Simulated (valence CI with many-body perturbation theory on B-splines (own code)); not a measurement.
# Questions on Bk16+

Method: relativistic CI+MBPT: three valence electrons over a frozen Dirac-Fock core [Xe] 4f14 5d10, a basis of 8 s, 8 p, 9 d, 9 f, 6 g, 3 h, 2 i functions for each j, with the one-electron correlation potential Σ1 (screened to all orders), the two-electron term Σ2, the three-electron term Σ3, Breit, model QED; selected single and double excitations, second order for the rest (own B-spline code, finite nucleus).

No measured levels were compared; by estimate terms of the open shell hold to a few per cent of their energy, and close levels can change places; configurations with another count of f electrons can be misplaced by thousands of cm⁻¹. Core correlation moves these levels by up to 16000 cm⁻¹, and in measured spectra 5 to 20 % of such shifts remained as error; rates that hang on mixing are uncertain with them. The lowest computed level is not the ground level that NIST lists (2F°5/2, for many ions itself from theory).

Levels are named by their leading jj configuration (3d3/2^4 stands for four electrons in 3d with j = 3/2), which in mixed levels can hold well under half, so a name can repeat and another be missing.

Rates and lifetimes use the calculated energies. Strong lines usually hold to 10 to 20 %, long lifetimes can be off by a factor of two.

(1) What is the ground level?

(2) Name the longest-lived excited levels whose lifetime is computed, and their main decay.

(3) How well does LS coupling describe the low levels?

(4) Among levels below 60.635 eV, which E1 lines absorb most strongly from the ground level?

(5) Where does the other parity begin?

(6) What is the ionisation energy?

Answers

(1) (6s^2 6p1/2) J=1/2, composition 99 % 6s²6p ²P°, g = 0.665.

(2) (5f5/2 6s^2) J=5/2 at 1.126 eV lives 915 s, mostly by E2 to (6s^2 6p1/2) J=1/2; (5f5/2 5f7/2 6s) J=11/2 at 33.748 eV lives 27.5 ms, mostly by M1 to (5f5/2 5f7/2 6s) J=9/2; (5f7/2^2 6s) J=13/2 at 32.021 eV lives 25.5 ms, mostly by M1 to (5f5/2 5f7/2 6s) J=11/2.

(3) Among the lowest 20 levels the leading LS term, summed over configurations, holds 67 % on average. For single configurations the figures are 62 % in LS and 77 % in jj coupling. Terms mix most in the J = 5/2 level at 28.576 eV, where the leading one holds 27 %.

(4) to (6s 6p1/2 6p3/2) J=1/2 at 22.21 nm, f = 0.633; to (6s 6p1/2 6p3/2) J=3/2 at 22.79 nm, f = 0.451; to (5f5/2 6s 6p3/2) J=3/2 at 21.84 nm, f = 0.130.

(5) At (5f5/2 6s 6p1/2) J=5/2, 26.310 eV.

(6) 295.4 eV; NIST lists 303 ± 15 eV (theoretical).

Run time: the calculation behind this took 3.8 min of wall time on one thread of Arm Neoverse V1. The host was shared, so the time is rough.
